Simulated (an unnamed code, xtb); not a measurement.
C3H5Al: which of two isomers lies lower

Structure X: `C#[C][AlH][CH3]`, a singlet. Structure Y: `C1=[CH][AlH][CH2]1`, a singlet. Both are isolated molecules in the gas phase, relaxed with B3LYP-D3(BJ)/def2-SVP.

Quicker runs give these differences E(Y) − E(X): GFN2-xTB −24.67 kJ/mol; HF/STO-3G +34.50 kJ/mol (at GFN2-xTB geometries); r2SCAN-D4/def2-SVP −24.90 kJ/mol (at GFN2-xTB geometries).

**Question.** Estimate E(Y) − E(X) at the level CCSD(T)/def2-TZVP.

**Answer.** Calculated at CCSD(T)/def2-TZVP: E(Y) − E(X) = +6.55 kJ/mol, so structure X lies lower.

Level by level:

| level | geometry | E(Y) − E(X) (kJ/mol) | departure from the last row (kJ/mol) | job, with rough time for the two |
| --- | --- | --- | --- | --- |
| GFN2-xTB | GFN2-xTB | −24.67 | −31.22 | optimisation |
| HF/STO-3G | GFN2-xTB | +34.50 | +27.95 | single point, 0.54 s |
| r2SCAN-D4/def2-SVP | GFN2-xTB | −24.90 | −31.44 | single point, 4.2 s |
| B3LYP-D3(BJ)/def2-SVP | B3LYP-D3(BJ)/def2-SVP | −9.17 | −15.71 | optimisation, 2.6 min |
| HF/def2-TZVP | B3LYP-D3(BJ)/def2-SVP | +21.79 | +15.24 | part of the CCSD(T) run |
| MP2/def2-TZVP | B3LYP-D3(BJ)/def2-SVP | +8.48 | +1.94 | part of the CCSD(T) run |
| CCSD(T)/def2-TZVP | B3LYP-D3(BJ)/def2-SVP | +6.55 |  | single point, 64 s |

As drawn, Y has 1 C=C, 1 C–C in place of 1 C≡C. Structure X has no ring, Y a 4-membered ring.

GFN2-xTB, r2SCAN-D4/def2-SVP, B3LYP-D3(BJ)/def2-SVP put the two in the other order. The largest departure from CCSD(T)/def2-TZVP is that of r2SCAN-D4/def2-SVP, 31.44 kJ/mol.

With harmonic frequencies from B3LYP-D3(BJ)/def2-SVP (ideal gas, rigid rotor, one conformer each, 298.15 K, 1 atm): on the last row, ΔE + ΔZPE = +15.85 kJ/mol. A mode under 50 cm⁻¹ makes harmonic enthalpies and free energies unreliable, so none is given.

The correlated steps freeze 8 core orbitals. Run with the unnamed code, xtb 6.7.1; the last row on 2 threads of Intel(R) Xeon(R) Processor @ 2.50GHz (Skylake/Cascade Lake) on a shared host.

Wall-clock times with 9 atoms in the input: unnamed code (11 runs), 0.25 s to 2.2 min each. They ran on 2 threads of Intel Xeon at 2.5 GHz (Skylake/Cascade Lake). The machines were shared, and the unnamed code was a development build.
